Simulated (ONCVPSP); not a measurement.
PBE ONCV dataset for Ga, scalar-relativistic all-electron reference.

```json
{
  "Element": "gallium",
  "Generator": "ONCVPSP 4.0.1",
  "Type": "optimised norm-conserving Vanderbilt (ONCV)",
  "Functional": "PBE",
  "Relativity": "scalar-relativistic",
  "Frozen core": "[Ar] 3d10",
  "Valence charge": "3",
  "Reference configuration": "4s2 4p1",
  "Partial waves": "4s: rc 1.35 bohr, ncon 4, nbas 8, qcut 5.7 1/bohr, 2 projectors, debl 1.6 Ha; 4p: rc 2.30 bohr, ncon 4, nbas 7, qcut 3.9 1/bohr, 2 projectors, debl 1.8 Ha",
  "Local potential": "polynomial inside 1.30 bohr (lpopt 5, dvloc0 6 Ha)",
  "Core correction": "polynomial model core, fcfact 0.45"
}
```

All-electron outer shells of the reference configuration (PBE, scalar-relativistic, ld1.x):

```json
{"shell": "3p", "level (eV)": "-98.86", "outermost node (bohr)": "0.24", "outermost maximum (bohr)": "0.56"}
{"shell": "3d", "level (eV)": "-19.15", "outermost node (bohr)": "–", "outermost maximum (bohr)": "0.53"}
{"shell": "4s", "level (eV)": "-8.95", "outermost node (bohr)": "0.81", "outermost maximum (bohr)": "1.90"}
{"shell": "4p", "level (eV)": "-2.58", "outermost node (bohr)": "0.87", "outermost maximum (bohr)": "2.53"}
```

Question: Is a potential produced?

Answer: No. ONCVPSP 4.0.1 stopped with "optimize: ERROR ps0norm > uunorm, code will stop": the continuity conditions at rc already need more norm inside rc than the all-electron wave has, so norm conservation cannot be met. It happened in the s channel.

Run time: the ONCVPSP run behind this lasted 0.37 s of wall time on one thread (processor not recorded).
